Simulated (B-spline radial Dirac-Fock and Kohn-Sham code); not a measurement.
## Ionisation of each subshell: Md³⁺

System: mendelevium as Md³⁺, [Rn] 5f12, inside a Watson sphere of charge -3 and radius 1.8 Å (a model of the Madelung potential; inside it an electron's potential energy is raised by 24.0 eV); nuclear rms radius 5.8921 fm (A = 258).

Method: relaxed Dirac-Fock hole states (ΔSCF) with Breit and QED corrections and a finite nucleus. Computed with a radial atomic solver. No correlation. Energies are counted from the vacuum level. Subshells whose hole state is unreliable or did not converge are left out.

All terms are in eV, carry their sign (relaxation lowers the binding energy) and add up to the binding energy; ⟨r⟩ is the mean radius of the orbital in the initial state.

```
subshell  −ε (Koopmans)  relaxation    Gaunt  retardation      QED  binding energy  ⟨r⟩ (bohr)
       K       146679.0     -115.63  -741.21        72.28  -358.95        145535.4       0.012
      L1        28631.6      -69.69   -95.19         7.71   -63.33         28411.1       0.049
      L2        27681.6      -76.31  -158.90        13.73    -8.20         27451.9       0.039
      L3        21517.5      -68.03   -94.95        23.92    -8.97         21369.4       0.050
      M1         7534.3      -40.77   -19.76         1.69   -14.81          7460.7       0.127
      M2         7098.4      -42.66   -32.48         2.22    -2.39          7023.1       0.119
      M3         5631.2      -38.07   -18.86         5.01    -2.53          5576.7       0.139
      M4         4959.9      -42.19   -14.38         1.48     0.92          4905.7       0.120
      M5         4682.1      -40.77   -10.19         1.61     0.27          4633.0       0.126
      N1         2073.1      -20.50    -4.84         0.42    -4.08          2044.1       0.274
      N2         1869.3      -20.80    -8.02         0.51    -0.57          1840.4       0.271
      N3         1464.7      -18.35    -4.18         1.26    -0.64          1442.8       0.309
      N4         1144.9      -18.86    -2.58         0.22     0.27          1124.0       0.303
      N5         1073.1      -18.18    -1.54         0.26     0.11          1053.7       0.314
      O1          500.4       -9.04    -1.17         0.09    -1.09           489.2       0.561
      O2          413.8       -8.70    -1.89         0.10    -0.13           403.2       0.577
      O3          309.1       -7.17    -0.87         0.30    -0.14           301.3       0.656
      O4          180.3       -6.27    -0.37         0.02     0.08           173.8       0.717
      O5          164.4       -5.82    -0.15         0.04     0.04           158.5       0.745
    O6,7          19.96       -3.38     0.15        -0.03     0.04           16.74       1.037
      P1          79.66       -1.71    -0.22         0.01    -0.23           77.52       1.236
      P2          50.80       -1.45    -0.31         0.01    -0.02           49.02       1.351
      P3          32.34       -0.85    -0.11         0.04    -0.02           31.40       1.598
```

For the deepest level, K (1s), the Breit terms make up -0.460 % of the binding energy, QED -0.247 % and orbital relaxation -0.079 %.
